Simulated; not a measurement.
Relaxation of SnHF (start shape: bent 90). Method: frozen-core CCSD(T)/def2-TZVP with def2 ECPs, restricted as run.

Input:
```yaml
crystal:
  periodic: [false, false, false]
  atoms:
    - { symbol: Sn, position_ang: [0.0644, 0.0, -0.9063] }
    - { symbol: H, position_ang: [1.3272, 0.0, 0.3566] }
    - { symbol: F, position_ang: [-1.3916, 0.0, 0.5497] }
basis:
  gaussian: { orbitals: def2-TZVP }
correlation:
  method: ccsd_t
scf:
  omitted_lower_state_checks: [cluster_reference, increment]
magnetization:
  spin_polarized: false
relax:
  f_tol: 0.004
  max_steps: 150
  escape_saddle: false
```

Output:

```
[...]
perturbative tasks: 1320 of 3300
perturbative tasks: 1485 of 3300
perturbative tasks: 1650 of 3300
perturbative tasks: 1815 of 3300
perturbative tasks: 1980 of 3300
perturbative tasks: 2145 of 3300
perturbative tasks: 2310 of 3300
perturbative tasks: 2475 of 3300
perturbative tasks: 2640 of 3300
perturbative tasks: 2805 of 3300
perturbative tasks: 2970 of 3300
perturbative tasks: 3135 of 3300
perturbative correction -0.42667360 eV, -0.0156799656 hartree
the calculation of the forces begins
relax step   3: F+E_penalty+E_count = -8544.58893469 eV  Δ(F+E_penalty+E_count) = -1.378e-2 eV  max|allowed force component| = 5.450e-2 eV/Å  Δτ_max = 0.0531 Å  (41 SCF iters, accepted)
these checks for a lower state are left out or cut short: starts, cluster_reference, orbital_swaps, neighbouring_geometries, increment
integrals: 0.07 GiB planned
796 factors; integrals over basis functions are off by at most 2.7e-4 eV
mean field: 0.16 GiB planned
mean field -8529.01799863 eV, -313.4356302735 hartree, gradient 2.9e-6 eV, S^2 0.000000; 0 other end points of the search recorded, 0 dependent functions left out
5 core orbitals not correlated
reference -8529.01799863 eV, -313.4356302735 hartree; 11, 11 occupied and 71, 71 virtual orbitals, 796 factors
densities: 0.38 GiB planned
second order -15.16223752 eV of doubles, -0.00000000 eV of singles
coupled cluster: 0.28 GiB planned
cycle   1  -14.69303745 eV  change    4.7e-1 eV  update   1.0e-1  0.34 s
cycle   2  -15.05649398 eV  change   -3.6e-1 eV  update   3.7e-2  0.35 s
cycle   3  -15.15566978 eV  change   -9.9e-2 eV  update   2.2e-2  0.36 s
cycle   4  -15.14713023 eV  change    8.5e-3 eV  update   6.3e-3  0.34 s
cycle   5  -15.14325244 eV  change    3.9e-3 eV  update   2.8e-3  0.37 s
cycle   6  -15.14416377 eV  change   -9.1e-4 eV  update   1.1e-3  0.35 s
cycle   7  -15.14429745 eV  change   -1.3e-4 eV  update   4.7e-4  0.31 s
cycle   8  -15.14410482 eV  change    1.9e-4 eV  update   1.5e-4  0.32 s
cycle   9  -15.14411199 eV  change   -7.2e-6 eV  update   6.0e-5  0.35 s
cycle  10  -15.14415126 eV  change   -3.9e-5 eV  update   2.0e-5  0.35 s
cycle  11  -15.14412819 eV  change    2.3e-5 eV  update   8.1e-6  0.34 s
cycle  12  -15.14413462 eV  change   -6.4e-6 eV  update   3.3e-6  0.32 s
perturbative tasks: 0 of 3300
perturbative tasks: 165 of 3300
perturbative tasks: 330 of 3300
perturbative tasks: 495 of 3300
perturbative tasks: 660 of 3300
perturbative tasks: 825 of 3300
perturbative tasks: 990 of 3300
perturbative tasks: 1155 of 3300
perturbative tasks: 1320 of 3300
perturbative tasks: 1485 of 3300
perturbative tasks: 1650 of 3300
perturbative tasks: 1815 of 3300
perturbative tasks: 1980 of 3300
perturbative tasks: 2145 of 3300
perturbative tasks: 2310 of 3300
perturbative tasks: 2475 of 3300
perturbative tasks: 2640 of 3300
perturbative tasks: 2805 of 3300
perturbative tasks: 2970 of 3300
perturbative tasks: 3135 of 3300
perturbative correction -0.42700388 eV, -0.0156921031 hartree
the calculation of the forces begins
relax step   4: F+E_penalty+E_count = -8544.58913713 eV  Δ(F+E_penalty+E_count) = -2.024e-4 eV  max|allowed force component| = 4.194e-3 eV/Å  Δτ_max = 0.0064 Å  (43 SCF iters, accepted)
these checks for a lower state are left out or cut short: starts, cluster_reference, orbital_swaps, neighbouring_geometries, increment
integrals: 0.07 GiB planned
796 factors; integrals over basis functions are off by at most 2.7e-4 eV
mean field: 0.16 GiB planned
mean field -8529.01809122 eV, -313.4356336763 hartree, gradient 5.1e-6 eV, S^2 0.000000; 0 other end points of the search recorded, 0 dependent functions left out
5 core orbitals not correlated
reference -8529.01809122 eV, -313.4356336763 hartree; 11, 11 occupied and 71, 71 virtual orbitals, 796 factors
densities: 0.38 GiB planned
second order -15.16215211 eV of doubles, -0.00000000 eV of singles
coupled cluster: 0.28 GiB planned
cycle   1  -14.69301595 eV  change    4.7e-1 eV  update   1.0e-1  0.21 s
cycle   2  -15.05645471 eV  change   -3.6e-1 eV  update   3.7e-2  0.20 s
cycle   3  -15.15560626 eV  change   -9.9e-2 eV  update   2.2e-2  0.20 s
cycle   4  -15.14706483 eV  change    8.5e-3 eV  update   6.3e-3  0.20 s
cycle   5  -15.14318868 eV  change    3.9e-3 eV  update   2.8e-3  0.19 s
cycle   6  -15.14409992 eV  change   -9.1e-4 eV  update   1.1e-3  0.19 s
cycle   7  -15.14423330 eV  change   -1.3e-4 eV  update   4.7e-4  0.20 s
cycle   8  -15.14404093 eV  change    1.9e-4 eV  update   1.5e-4  0.19 s
cycle   9  -15.14404820 eV  change   -7.3e-6 eV  update   6.0e-5  0.19 s
cycle  10  -15.14408694 eV  change   -3.9e-5 eV  update   2.0e-5  0.19 s
cycle  11  -15.14406400 eV  change    2.3e-5 eV  update   8.1e-6  0.22 s
cycle  12  -15.14407041 eV  change   -6.4e-6 eV  update   3.2e-6  0.24 s
perturbative tasks: 0 of 3300
perturbative tasks: 165 of 3300
perturbative tasks: 330 of 3300
perturbative tasks: 495 of 3300
perturbative tasks: 660 of 3300
perturbative tasks: 825 of 3300
perturbative tasks: 990 of 3300
perturbative tasks: 1155 of 3300
perturbative tasks: 1320 of 3300
perturbative tasks: 1485 of 3300
perturbative tasks: 1650 of 3300
perturbative tasks: 1815 of 3300
perturbative tasks: 1980 of 3300
perturbative tasks: 2145 of 3300
perturbative tasks: 2310 of 3300
perturbative tasks: 2475 of 3300
perturbative tasks: 2640 of 3300
perturbative tasks: 2805 of 3300
perturbative tasks: 2970 of 3300
perturbative tasks: 3135 of 3300
perturbative correction -0.42697630 eV, -0.0156910896 hartree
the calculation of the forces begins
relax step   5: F+E_penalty+E_count = -8544.58913794 eV  Δ(F+E_penalty+E_count) = -8.093e-7 eV  max|allowed force component| = 6.473e-5 eV/Å  Δτ_max = 0.0004 Å  (26 SCF iters, accepted)
these checks for a lower state are left out or cut short: cluster_reference, increment
integrals: 0.07 GiB planned
796 factors; integrals over basis functions are off by at most 2.7e-4 eV
mean field: 0.16 GiB planned
mean field evaluation 64: about -8529.0181 eV, gradient 1.2e-6 eV
mean field -8529.01809122 eV, -313.4356336763 hartree, gradient 5.1e-6 eV, S^2 0.000000; 1 other end points of the search recorded, 0 dependent functions left out
5 core orbitals not correlated
reference -8529.01809122 eV, -313.4356336763 hartree; 11, 11 occupied and 71, 71 virtual orbitals, 796 factors
densities: 0.38 GiB planned
second order -15.16215211 eV of doubles, -0.00000000 eV of singles
coupled cluster: 0.28 GiB planned
cycle   1  -14.69301595 eV  change    4.7e-1 eV  update   1.0e-1  0.26 s
cycle   2  -15.05645471 eV  change   -3.6e-1 eV  update   3.7e-2  0.23 s
cycle   3  -15.15560626 eV  change   -9.9e-2 eV  update   2.2e-2  0.23 s
cycle   4  -15.14706483 eV  change    8.5e-3 eV  update   6.3e-3  0.22 s
cycle   5  -15.14318868 eV  change    3.9e-3 eV  update   2.8e-3  0.22 s
cycle   6  -15.14409992 eV  change   -9.1e-4 eV  update   1.1e-3  0.23 s
cycle   7  -15.14423330 eV  change   -1.3e-4 eV  update   4.7e-4  0.23 s
cycle   8  -15.14404095 eV  change    1.9e-4 eV  update   1.5e-4  0.24 s
cycle   9  -15.14404817 eV  change   -7.2e-6 eV  update   6.0e-5  0.23 s
cycle  10  -15.14408693 eV  change   -3.9e-5 eV  update   2.0e-5  0.23 s
cycle  11  -15.14406403 eV  change    2.3e-5 eV  update   8.1e-6  0.23 s
cycle  12  -15.14407040 eV  change   -6.4e-6 eV  update   3.3e-6  0.23 s
perturbative tasks: 0 of 3300
perturbative tasks: 165 of 3300
perturbative tasks: 330 of 3300
perturbative tasks: 495 of 3300
perturbative tasks: 660 of 3300
perturbative tasks: 825 of 3300
perturbative tasks: 990 of 3300
perturbative tasks: 1155 of 3300
perturbative tasks: 1320 of 3300
perturbative tasks: 1485 of 3300
perturbative tasks: 1650 of 3300
perturbative tasks: 1815 of 3300
perturbative tasks: 1980 of 3300
perturbative tasks: 2145 of 3300
perturbative tasks: 2310 of 3300
perturbative tasks: 2475 of 3300
perturbative tasks: 2640 of 3300
perturbative tasks: 2805 of 3300
perturbative tasks: 2970 of 3300
perturbative tasks: 3135 of 3300
perturbative correction -0.42697630 eV, -0.0156910897 hartree
the calculation of the forces begins
Total energy: -8544.58913793 eV, -314.0078590883 hartree
Atom 0 at     0.026989     0.000000    -0.848883 Å, force     0.000065     0.000000    -0.000025 eV/Å
Atom 1 at     1.335772    -0.000000     0.344465 Å, force    -0.000046     0.000000    -0.000017 eV/Å
Atom 2 at    -1.362760     0.000000     0.504418 Å, force    -0.000019    -0.000000     0.000042 eV/Å
Dipole moment:     0.352280    -0.000000    -0.459404 e Å
Checks for a lower state left out: cluster_reference, increment
```

Vibrations at the relaxed geometry, end of the output:

```
perturbative tasks: 660 of 3300
perturbative tasks: 825 of 3300
perturbative tasks: 990 of 3300
perturbative tasks: 1155 of 3300
perturbative tasks: 1320 of 3300
perturbative tasks: 1485 of 3300
perturbative tasks: 1650 of 3300
perturbative tasks: 1815 of 3300
perturbative tasks: 1980 of 3300
perturbative tasks: 2145 of 3300
perturbative tasks: 2310 of 3300
perturbative tasks: 2475 of 3300
perturbative tasks: 2640 of 3300
perturbative tasks: 2805 of 3300
perturbative tasks: 2970 of 3300
perturbative tasks: 3135 of 3300
perturbative correction -0.42685349 eV, -0.0156865763 hartree
the calculation of the forces begins
Total energy: -8544.58913817 eV, -314.0078590972 hartree
Atom 0 at     0.026989     0.000000    -0.848883 Å, force     0.000064    -0.000000    -0.000026 eV/Å
Atom 1 at     1.335771     0.000000     0.344465 Å, force    -0.000045    -0.000000    -0.000017 eV/Å
Atom 2 at    -1.362760     0.000000     0.504418 Å, force    -0.000019     0.000000     0.000042 eV/Å
Dipole moment:     0.352280     0.000000    -0.459404 e Å
Vibrations: 597.33 636.05 1742.94 cm⁻¹, zero-point energy 0.184509 eV
Checks for a lower state left out: cluster_reference, increment
```

Outcome: the intended bonds are there, in a shape that is bent, 93°; minimum. Frozen orbitals beyond the core potentials: 5. Bonds are judged by distance (1.2 times the sum of covalent radii, 1.32 for bridging hydrogen, 1.5 where pieces are held stiffly; atoms across a flat four-ring of two O, N, S or halogen bridges, and doubly bridged s-block atoms, are not joined).
